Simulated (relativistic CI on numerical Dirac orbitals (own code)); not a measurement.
## Ts23+: q coefficients and field-shift factors

These numbers are calculated, not measured: Dirac-Coulomb-Breit CI, KLI orbitals optimised for each configuration, derivatives by finite differences, unscaled Slater integrals, QED left out (own radial code, finite nucleus).

Configurations in the expansion (outside the closed core [Xe] 4f14 5d10 6p6): 5f8 6s2, 5f10, 5f9 6s. Levels of other configurations are missing.

With x = (α/α₀)² − 1 an excitation energy changes as ω = ω₀ + qx; K = 2q/ω₀ is the relative enhancement. Terms are leading LS components, so labels can repeat. The field-shift factor is F = δν/δ⟨r²⟩ for the transition from the lowest level.

Lowest level 5f8 6s2 5G_6.

```
        Level  ω₀ (cm⁻¹)  q (cm⁻¹)      K  F (GHz/fm²)
 5f8 6s2 3F_4     6520.2     -2967  -0.91        -0.45
 5f8 6s2 3P_2    27122.8      1247  0.092         7.36
 5f8 6s2 3P_0    54212.0     19770  0.729         20.5
 5f8 6s2 7F_5    60340.9     71350   2.36         63.2
 5f8 6s2 7F_6    65232.4     61510   1.89         57.7
 5f8 6s2 7F_3    67176.3     70260   2.09         63.8
 5f8 6s2 5D_1    79181.0     74540   1.88         68.7
 5f8 6s2 5D_4    79902.3     61460   1.54         61.2
5f8 6s2 3M_10    86491.0     61260   1.42         63.5
 5f8 6s2 3I_7    86866.5     60980    1.4         63.3
 5f8 6s2 3G_5    95312.0     63660   1.34         66.4
 5f8 6s2 3K_8    95386.8     62120    1.3         66.1
 5f8 6s2 3L_9    99853.0     62500   1.25         67.5
```

At this charge energies of transitions that change n are usually good to better than 1 %, and those within a shell (Δn = 0) to a few per cent. Terms inside the open d or f shell come out 10 to 20 % too wide with unscaled integrals.
